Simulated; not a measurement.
The niobium ion Nb2+, 39 electrons, occupied as [Ar] 3d10 4s2 4p4 4d3 5s2 (not the ground configuration).

Method: scalar-relativistic Kohn-Sham, RPBE, spin-unpolarised, spherical densities, point nucleus; computed with a radial shooting solver on a logarithmic mesh with Libxc functionals.

Energy parts (hartree):
| part | energy |
|---|---|
| total | -3816.30473 |
| kinetic | 3929.59314 |
| electron-nucleus | -9151.23699 |
| Hartree | 1523.11525 |
| exchange-correlation | -117.77612 |

Orbitals (lengths in bohr, moments of r in powers of bohr):
orbital  occ.  eigenvalue (hartree)   <1/r>     <r^2>      <r^4>
1s          2             -692.5100   42.40  0.001757  7.984e-06
2s          2             -97.91013   9.528   0.02943   0.001492
2p          6             -87.54503   9.273   0.02318   0.001070
3s          2             -17.33327   3.255    0.2247    0.07832
3p          6             -13.94364   3.093    0.2309    0.08719
3d         10              -8.40775   2.858    0.2250    0.09872
4s          2              -3.20537   1.203     1.443      3.105
4p          4              -2.29088   1.076     1.767      4.832
4d          3              -0.98933  0.8044     3.145      17.24
5s          2              -0.75118  0.4638     8.820      113.3

The highest occupied level is 5s at -20.441 eV. The density falls to 0.001 e/bohr^3 at r = 4.27 bohr. Summed over all electrons, <r^2> = 41.31 bohr^2, which gives a Langevin (diamagnetic) susceptibility term of -32.7 x 10^-6 cm^3/mol.

Cost: the run behind this took 0.15 s (wall time) on one thread of Arm Neoverse N1. The host was shared, so the time is rough.
